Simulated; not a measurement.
Pa XXIV, 68 electrons, occupied as [Kr] 4d10 4f14 5s2 5p5 5f1 (not the ground configuration).

All-electron calculation, Dirac Kohn-Sham, PBE, spin-unpolarised, spherical densities, finite nucleus; open shells are shared between the two j in proportion to 2j + 1; Fermi nuclear charge, rms radius 5.6995 fm. Program: a radial shooting solver on a logarithmic mesh with Libxc functionals.

Energy parts (eV):
total: -736916.83
kinetic: 897172.27
electron-nucleus: -1858892.18
Hartree: 236977.38
exchange-correlation: -12174.31

Orbitals (lengths in bohr, moments of r in powers of bohr; r(max) is where P^2 peaks):
orbital	occ.	eigenvalue (eV)	r(max)	<r>	<r^4>	small-component weight
1s1/2	2	-113193.3	0.008290	0.01388	2.080e-07	1.24e-01
2s1/2	2	-21509.18	0.04938	0.05749	0.00002836	2.92e-02
2p1/2	2	-20774.35	0.03532	0.04660	0.00001624	2.94e-02
2p3/2	4	-17148.04	0.04412	0.05668	0.00003013	2.49e-02
3s1/2	2	-5814.358	0.1392	0.1495	0.001007	1.00e-02
3p1/2	2	-5476.338	0.1289	0.1405	0.0008536	9.98e-03
3p3/2	4	-4641.763	0.1464	0.1586	0.001339	8.68e-03
3d3/2	4	-4097.932	0.1126	0.1368	0.0008487	8.58e-03
3d5/2	6	-3927.283	0.1173	0.1422	0.0009661	8.25e-03
4s1/2	2	-1864.567	0.3096	0.3245	0.02024	3.64e-03
4p1/2	2	-1711.622	0.3054	0.3227	0.02057	3.55e-03
4p3/2	4	-1493.002	0.3392	0.3580	0.03074	3.06e-03
4d3/2	4	-1246.766	0.3267	0.3542	0.03195	2.85e-03
4d5/2	6	-1206.035	0.3364	0.3647	0.03565	2.73e-03
4f5/2	6	-882.5655	0.2859	0.3517	0.03615	2.41e-03
4f7/2	8	-871.8513	0.2901	0.3567	0.03801	2.36e-03
5s1/2	2	-787.1514	0.6301	0.6471	0.2971	1.31e-03
5p1/2	1.66667	-724.4763	0.6443	0.6647	0.3359	1.24e-03
5p3/2	3.33333	-663.0710	0.7043	0.7220	0.4635	1.11e-03
5f5/2	0.428571	-436.5581	0.8206	0.8575	0.9988	7.71e-04
5f7/2	0.571429	-433.9132	0.8279	0.8640	1.028	7.63e-04

The highest occupied level is 5f7/2 at -433.91 eV. The electron density at the nucleus is 5.723e+06 e/bohr^3. Summed over all electrons, <r^2> = 9.611 bohr^2, which gives a Langevin (diamagnetic) susceptibility term of -7.61 x 10^-6 cm^3/mol. The density falls to 0.001 e/bohr^3 at r = 1.74 bohr.

Run time: the calculation behind this needed 0.12 s on one thread (processor not recorded).
